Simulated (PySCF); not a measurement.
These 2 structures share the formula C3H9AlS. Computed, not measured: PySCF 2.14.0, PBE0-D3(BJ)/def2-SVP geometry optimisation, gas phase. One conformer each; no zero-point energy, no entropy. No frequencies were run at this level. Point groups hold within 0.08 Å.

Question: Rank from lowest to highest electronic energy at this level (kJ/mol).
A. `[CH3:1][CH2:2][S:3][AlH:4][CH3:5]` with C1–C2–S3–Al4 89°, C2–S3–Al4–C5 -178°
B. `[CH3:1][CH:2]([CH3:3])[S:4][AlH2:5]` with C1–C2–S4–Al5 134°, C2–S4–Al5–H -2° and 179°

Answer: A (0.0), B (31.9).

```json
{"SMILES": "CC[S][AlH][CH3]", "E (Eh)": "-759.71732", "E rel (kJ/mol)": "0.0", "dipole (D)": "0.96", "point group": "C1", "A, B, C (MHz)": "7008, 1412, 1286"}
{"SMILES": "CC(C)[S][AlH2]", "E (Eh)": "-759.70518", "E rel (kJ/mol)": "31.9", "dipole (D)": "1.61", "point group": "C1", "A, B, C (MHz)": "5374, 1689, 1558"}
```

How do the relative energies change in single points at B3LYP/pcSseg-1 (no added dispersion term) on the same geometries?

| SMILES | PBE0-D3(BJ)/def2-SVP (kJ/mol) | B3LYP/pcSseg-1 (kJ/mol) | shift |
| --- | --- | --- | --- |
| CC[S][AlH][CH3] | 0.0 | 0.0 | 0.0 |
| CC(C)[S][AlH2] | 31.9 | 37.2 | +5.3 |

Each column counts from its own lowest isomer. The order is unchanged; the largest shift is 5.3 kJ/mol.

As an exercise, what shares would exp(−E/RT) give at 1000 K from these electronic energies alone (no entropy, no degeneracies)?

RT = 8.314 kJ/mol: CC[S][AlH][CH3] 97.9 %, CC(C)[S][AlH2] 2.1 %.

Wall time of the runs with 14 atoms in the input: B3LYP/pcSseg-1 NMR shielding (2 runs), 12 to 18 s each; PBE0-D3(BJ)/def2-SVP geometry optimisation (2 runs), 30 to 80 s each. They ran on one thread of Arm Neoverse V1. Each time covers all that its run computed. The hosts were shared with other jobs.
